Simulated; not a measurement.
Rf IV, 101 electrons, occupied as [Rn] 5f14 7s1. Method: scalar-relativistic Kohn-Sham, LDA (Slater exchange, Perdew-Wang correlation), spin-polarised, spherical densities, finite nucleus; open shells are filled with parallel spins first (spin-orbit coupling, left out, can overturn this in heavy ions); Fermi nuclear charge, rms radius 5.95 fm (estimated from 0.836 A^(1/3) + 0.57 fm); computed with a radial shooting solver on a logarithmic mesh with Libxc functionals.

Normalised radial functions P(r) = r R(r), r in bohr:

| r | 5f up | 7s down |
|---|---|---|
| 0.0004831 | 0.0000 | 0.0281 |
| 0.00066 | 0.0000 | 0.0338 |
| 0.0008945 | 0.0000 | 0.0400 |
| 0.001222 | 0.0000 | 0.0469 |
| 0.00167 | 0.0000 | 0.0539 |
| 0.002281 | 0.0000 | 0.0601 |
| 0.003091 | 0.0000 | 0.0643 |
| 0.004223 | 0.0000 | 0.0646 |
| 0.005769 | 0.0000 | 0.0582 |
| 0.007882 | 0.0001 | 0.0419 |
| 0.01068 | 0.0004 | 0.0144 |
| 0.01459 | 0.0012 | -0.0249 |
| 0.01994 | 0.0036 | -0.0671 |
| 0.02702 | 0.0098 | -0.0930 |
| 0.03691 | 0.0261 | -0.0782 |
| 0.05043 | 0.0645 | -0.0062 |
| 0.06889 | 0.1448 | 0.0930 |
| 0.09337 | 0.2806 | 0.1287 |
| 0.1276 | 0.4659 | 0.0233 |
| 0.1743 | 0.6058 | -0.1472 |
| 0.2381 | 0.5271 | -0.1396 |
| 0.3226 | 0.1197 | 0.1036 |
| 0.4408 | -0.5229 | 0.2480 |
| 0.6022 | -1.0267 | -0.0149 |
| 0.8227 | -1.1070 | -0.3582 |
| 1.115 | -0.8504 | -0.2717 |
| 1.523 | -0.4952 | 0.2289 |
| 2.081 | -0.2210 | 0.6700 |
| 2.82 | -0.0737 | 0.6898 |
| 3.853 | -0.0152 | 0.3902 |
| 5.263 | -0.0016 | 0.1158 |
| 7.191 | -0.0001 | 0.0153 |

5f up: eigenvalue -46.227 eV, 1 radial node at r = 0.343 bohr, <r> = 0.935 bohr, 90 % of the charge inside 1.47 bohr. 7s down (empty): eigenvalue -27.823 eV, 6 radial nodes at r = 0.0121, 0.0514, 0.133, 0.288, 0.595, 1.34 bohr, <r> = 2.68 bohr, 90 % of the charge inside 3.80 bohr.

Timing: the calculation behind this took 14 s of wall time on one thread (processor not recorded).
